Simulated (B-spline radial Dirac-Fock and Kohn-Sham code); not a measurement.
# Cf²⁺: eigenvalues, ΔSCF and the reference

System: californium as Cf²⁺, configuration [Rn] 5f10.

The density-functional columns are spherical, spin-unpolarised Dirac-Kohn-Sham results without Breit or QED terms: −ε is minus the orbital energy of the initial state and ΔSCF the difference of two total energies. The reference in the last column comes from ΔSCF Dirac-Fock with Breit, self-energy and vacuum polarisation, finite nucleus, configuration average. All numbers are from a B-spline atomic structure program, in eV; a selection of levels is shown. For the 1s level of heavy atoms much of the gap between ΔSCF and the reference is the Breit and QED part, -921.6 eV here; for other levels the error of the functional can be larger.

```tsv
level	PBE −ε	PBE ΔSCF	LDA −ε	LDA ΔSCF	Dirac-Fock
1s	135121.1	135981.4	135024.4	135881.0	134954.9
2s	25872.6	26037.6	25856.2	26021.6	26039.0
2p1/2	25039.4	25259.3	25030.9	25250.9	25127.3
2p3/2	19773.6	19935.7	19770.6	19932.9	19925.1
3s	6670.7	6719.4	6666.3	6715.1	6787.8
3p1/2	6282.1	6335.6	6280.1	6333.7	6373.7
3p3/2	5048.8	5092.9	5048.2	5092.5	5145.5
3d3/2	4433.6	4487.8	4433.8	4488.1	4505.5
3d5/2	4193.0	4244.2	4193.3	4244.5	4268.7
4s	1770.1	1790.8	1768.1	1788.8	1840.3
4p1/2	1589.8	1610.8	1588.9	1609.9	1649.4
4p3/2	1258.2	1276.6	1257.4	1275.8	1316.3
4d3/2	972.1	990.9	972.1	990.9	1015.4
4d5/2	912.6	930.7	912.5	930.7	955.6
4f5/2	535.7	555.0	536.3	555.6	557.6
4f7/2	519.4	538.4	519.9	538.9	541.8
5s	413.4	423.6	413.7	424.0	441.1
5p1/2	339.8	349.8	340.3	350.4	361.8
5p3/2	255.6	264.7	255.5	264.7	278.8
5d3/2	147.5	156.2	147.7	156.4	160.6
5d5/2	135.0	143.5	135.1	143.7	148.1
5f	18.14	25.20	18.41	25.47	21.80
6s	70.08	76.89	70.45	77.28	78.99
6p1/2	48.44	54.89	48.83	55.30	53.61
6p3/2	35.45	41.30	35.75	41.62	39.96
```

Q: Order the estimates of the K (1s) level by their distance from the Dirac-Fock value, nearest first.
A. PBE ΔSCF
B. LDA ΔSCF
C. PBE −ε
D. LDA −ε

A: D (69.5 eV), C (166.2 eV), B (926.1 eV), A (1026.5 eV).

An eigenvalue near the reference for a deep level is a cancellation of errors: it lacks relaxation, carries self-interaction and omits Breit and QED terms.

Values without a named source are computed, but for edge energies of neutral atoms, which are taken from tables.
